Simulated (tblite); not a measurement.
Species: C₃H₆Se.
Structure used (GFN2-xTB), in Å, numbered top down from 1:
```
atom  x, y, z in Å
C1    -1.0713    0.5495    0.0566
C2    -0.0251   -0.4997   -0.3191
C3     1.2881   -0.2119    0.3037
Se4    2.8400   -0.2648   -0.5087
H5    -1.1895    0.6050    1.1365
H6    -2.0316    0.2947   -0.3841
H7    -0.7721    1.5290   -0.3085
H8     0.0788   -0.5685   -1.4034
H9    -0.3627   -1.4774    0.0459
H10    1.2543    0.0488    1.3585
```

Calculated harmonic vibrations of the isolated species, GFN2-xTB (tblite), most abundant isotopes, no scaling. Against measured fundamentals such values can be off by several per cent, at times by over 20. One conformer, not necessarily the lowest.

Harmonic wavenumbers (cm⁻¹): 49.1, 204.4, 282.5, 336.6, 677.6, 777.3, 842.4, 990.0, 1044.0, 1069.8, 1151.9, 1213.1, 1249.5, 1338.2, 1408.9, 1446.7, 1495.0, 1499.7, 2911.5, 2972.7, 2991.7, 3037.0, 3042.6, 3046.5.

A = 24537, B = 1778, C = 1760 MHz; mass 121.963 u (most abundant isotopes); point group C1, symmetry number 1.

Q: Zero-point energy?

A: Half the sum of the wavenumbers: 17539 cm⁻¹ = 209.82 kJ/mol.

Q: Give the ideal-gas entropy at 400 K and 1 bar in the rigid-rotor, harmonic-oscillator model (classical rotation).

A: Translation 174.87, rotation 111.78, vibration 62.18: S = 348.8 J/(mol K).

Q: And Cp and H(400 K) − H(0)?

A: Cp = 99.93 J/(mol K), of which vibrations give 66.67 (their classical limit is 24 R = 199.5); H(400 K) − H(0) = 26.12 kJ/mol without the zero-point energy, 12.82 from vibrations.

Q: Blend soft modes into free rotors: weight 1/[1 + (100 cm⁻¹/ν̃)⁴] for the oscillator and the rest for a rotor with moment μB/(μ + B), μ = h/(8π²ν), B = 10⁻⁴⁴ kg m². What vibrational entropy results?

A: 55.89 J/(mol K) in place of 62.18, which changes −T·S at 400 K by +2.51 kJ/mol.

Q: What must be added to the electronic energy to get the Gibbs energy at 400 K and 1 bar?

A: ZPE + [H(400 K) − H(0)] − T·S = 209.82 + 26.12 − 139.53 = 96.41 kJ/mol.

Q: Which modes carry the vibrational entropy at 400 K?

A: 49.1 cm⁻¹: 22.74; 204.4 cm⁻¹: 11.06; 282.5 cm⁻¹: 8.53; 336.6 cm⁻¹: 7.21; 677.6 cm⁻¹: 2.70; 777.3 cm⁻¹: 2.04 J/(mol K); the other 18 give 7.90 together.

Hindered rotation and anharmonicity are outside this model. Other conformers, if any are populated, would add a mixing term that is left out. The structure is chiral; the term R ln 2 for an equal mix with its mirror image is left out.
